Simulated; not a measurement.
Question: The mean radii <r> (bohr) of the occupied orbitals of an atom or ion are listed with their occupations. Method: scalar-relativistic Kohn-Sham, LB94 model potential, spin-polarised, spherical densities, finite nucleus; Fermi nuclear charge, rms radius of each element as measured or else 0.836 A^(1/3) + 0.57 fm; computed with a radial shooting solver on a logarithmic mesh with Libxc functionals.

| orbital | occ. | <r> |
|---|---|---|
| 1s down | 1 | 0.01386 |
| 1s up | 1 | 0.01386 |
| 2s up | 1 | 0.05818 |
| 2s down | 1 | 0.05818 |
| 2p up | 3 | 0.05403 |
| 2p down | 3 | 0.05402 |
| 3s up | 1 | 0.1501 |
| 3s down | 1 | 0.1501 |
| 3p up | 3 | 0.1539 |
| 3p down | 3 | 0.1539 |
| 3d up | 5 | 0.1399 |
| 3d down | 5 | 0.1399 |
| 4s up | 1 | 0.3257 |
| 4s down | 1 | 0.3258 |
| 4p up | 3 | 0.3500 |
| 4p down | 3 | 0.3501 |
| 4d up | 5 | 0.3627 |
| 4d down | 5 | 0.3629 |
| 4f up | 7 | 0.3584 |
| 4f down | 7 | 0.3586 |
| 5s up | 1 | 0.6680 |
| 5s down | 1 | 0.6665 |
| 5p up | 3 | 0.7431 |
| 5p down | 3 | 0.7410 |
| 5d up | 5 | 0.8409 |
| 5d down | 2 | 0.8385 |

Name the element and its charge. Open shells, if any, are filled with parallel spins first.

Answer: Z = 91, protactinium, charge +16: Pa16+ in [Xe] 4f14 5d7. The 1s radius gives Z: for a bare nucleus <r> = (2 gamma + 1)/(2Z) with gamma = sqrt(1 - (Z/c)^2), 0.01371 bohr for Z = 91, and screening makes it slightly larger (0.01386 here). The occupations add up to 75, and the charge is Z minus that.

The calculation behind this took 0.27 s (wall time) on one thread (processor not recorded).
